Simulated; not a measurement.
Harmonic frequencies (cm⁻¹) at PBE0-D4/def2-TZVP from the program: 131, 269, 426, 501, 615, 649, 668, 1983, 2000.

Q: Which molecule is it?
A. `[SH][Sn]([SH])([Cl])[Cl]`
B. `O=C=[N][Sn]([F])([F])[F]`
C. `[F][SnH2][Br]`
D. `[F][SnH3]`

A: C.

Wall-clock times of runs on species here: PBE0-D4/def2-TZVP vibrational analysis (4 runs), 22 s to 2.4 min each. They ran on 2 to 4 threads of AMD EPYC 7R13 or Arm Neoverse V2 (where recorded). Some shared hosts; development build.
